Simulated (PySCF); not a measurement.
C6H10FN.
Numbering: `[CH:1]#[C:2][C@H:3]([CH2:4][F:5])[N:6]([CH3:7])[CH3:8]` (hydrogens: H9 on C1; H10 on C3; H11, H12 on C4; H13, H14, H15 on C7; H16, H17, H18 on C8)

Structure used (GFN2-xTB), in Å, numbered top down from 1:
```xyz
18
C6H10FN angstrom
C      1.937    1.649   -0.627
C      1.358    0.766   -0.062
C      0.575   -0.291    0.569
C      1.111   -1.674    0.165
F      2.219   -1.985    0.913
N     -0.858   -0.205    0.290
C     -1.167   -0.225   -1.127
C     -1.462    0.941    0.941
H      2.477    2.417   -1.095
H      0.695   -0.212    1.658
H      1.422   -1.710   -0.883
H      0.357   -2.439    0.375
H     -0.730    0.624   -1.671
H     -2.249   -0.192   -1.242
H     -0.803   -1.151   -1.568
H     -1.086    1.900    0.557
H     -2.539    0.900    0.784
H     -1.267    0.892    2.011
```

Level of theory: TDDFT wB97X-D/def2-SVPD, vertical, gas phase, core orbitals frozen in the response (PySCF 2.14.0, density-fitted response routines).

Ground-to-excited transition dipoles (e·a0, same axes as the geometry; the sign carries no meaning), for the states with f of 0.002 or more among the lowest 8:

```json
{"state": "S1", "E (hartree)": "0.2391", "μx": "0.247", "μy": "0.059", "μz": "-0.040"}
{"state": "S3", "E (hartree)": "0.2514", "μx": "-0.239", "μy": "-0.125", "μz": "0.035"}
{"state": "S4", "E (hartree)": "0.2562", "μx": "0.109", "μy": "0.087", "μz": "-0.156"}
{"state": "S5", "E (hartree)": "0.2580", "μx": "-0.119", "μy": "-0.152", "μz": "0.115"}
{"state": "S6", "E (hartree)": "0.2663", "μx": "-0.003", "μy": "0.197", "μz": "-0.101"}
{"state": "S7", "E (hartree)": "0.2809", "μx": "0.047", "μy": "0.223", "μz": "-0.018"}
{"state": "S8", "E (hartree)": "0.2946", "μx": "-0.176", "μy": "0.105", "μz": "-0.213"}
```

Problem. What oscillator strength does each state have?

Solution. f = (2/3) ΔE |μ|² with ΔE in hartree (27.2114 eV).

| state | \|μ\|² (au) | \|μ\| (D) | f |
| --- | --- | --- | --- |
| S1 | 0.066 | 0.65 | 0.011 |
| S3 | 0.074 | 0.69 | 0.012 |
| S4 | 0.044 | 0.53 | 0.007 |
| S5 | 0.050 | 0.57 | 0.009 |
| S6 | 0.049 | 0.56 | 0.009 |
| S7 | 0.052 | 0.58 | 0.010 |
| S8 | 0.088 | 0.75 | 0.017 |

Problem. Which bond between heavy atoms lies closest to the direction of the S8 transition dipole?

Solution. C4–F5, at 17° from it; next N6–C7 at 34°.

Problem. What angle do the transition dipoles of S1 and S8 make?

Solution. |cos θ| = |μa·μb| / (|μa| |μb|) = 0.38, so θ ≈ 68° (taken between 0 and 90°, since the signs are arbitrary).

Problem. How is the summed strength of these states shared among x, y and z?

Solution. (2/3) Σ ΔE μα² gives 0.030 for x, 0.027 for y and 0.018 for z, 0.075 in all.

Problem. What peak molar absorption coefficient would the strongest computed level give as a lone Gaussian band 0.3 eV wide at half height?

Solution. ε(max) = 2.175×10⁸ f / FWHM, with the width in cm⁻¹. S8: 2.175×10⁸ × 0.0172 / 2420 ≈ 1500 L mol⁻¹ cm⁻¹.

Rough CPU time on one thread of a shared machine: about 60 s.

One conformer stands for the species.

Run time: the TDDFT wB97X-D/def2-SVPD run behind this (18 atoms in its input) needed 59 s on one thread (processor not recorded).
